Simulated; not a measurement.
One change: `C[Si](F)(Cl)Br` becomes `C[Si](F)(S)Cl`.

PBE0-D4/def2-TZVP geometries, multiplicity 1. Each molecule was computed in one conformer, which needn't be the lowest.

Scalar relativity is left out up to krypton.

```tsv
property	`C[Si](F)(Cl)Br`
ideal-gas entropy at 298 K and 1 bar (rigid rotor, harmonic PBE0-D4/def2-TZVP) / J/(mol·K)	359
LUMO energy (B3LYP/def2-TZVPP) / eV	-0.04
HOMO–LUMO gap (PBE0/def2-TZVPP) / eV	9.03
size of the dipole moment (PBE/def2-TZVPP) / D	2.03
HOMO energy (ωB97M-V/def2-TZVPP) / eV	-11.02
LUMO energy (PBE/def2-TZVPP) / eV	-0.74
```

**Question.** Give the same properties after the change, and the shifts. (Estimate.)

**Answer.** The calculation gave: 
| property | `C[Si](F)(S)Cl` | shift |
| --- | --- | --- |
| ideal-gas entropy at 298 K and 1 bar (rigid rotor, harmonic PBE0-D4/def2-TZVP) / J/(mol·K) | 361 | 2 |
| LUMO energy (B3LYP/def2-TZVPP) / eV | -0.09 | -0.05 |
| HOMO–LUMO gap (PBE0/def2-TZVPP) / eV | 8.16 | -0.87 |
| size of the dipole moment (PBE/def2-TZVPP) / D | 2.36 | 0.33 |
| HOMO energy (ωB97M-V/def2-TZVPP) / eV | -10.18 | 0.84 |
| LUMO energy (PBE/def2-TZVPP) / eV | -0.73 | 0.01 |

The zero-point energy changes by 22.2 kJ/mol with +3 modes. Dipoles are sizes alone; their direction can turn.

B3LYP here is the variant with VWN-RPA as its local correlation; programs differ in this.

Spin–orbit coupling is left out; it splits and shifts lone-pair levels of the heavy atoms by tenths of an eV.

Positive LUMOs are unbound, so they and the gaps depend on the basis.

Wall times of runs on species here (8 to 9 atoms): PBE0-D4/def2-TZVPP single point (2 runs), 3.9 to 7 s each; B97M-V/def2-TZVPP single point (2 runs), 11 to 13 s each; wB97M-V/def2-TZVPP single point (2 runs), 14 to 20 s each; PBE0-D4/def2-TZVP relaxation (2 runs), 30 to 35 s each; PBE0-D4/def2-TZVP vibrational analysis (2 runs), 2.5 to 3.5 min each. They ran on 4 threads (processor not recorded). The program was a development build.
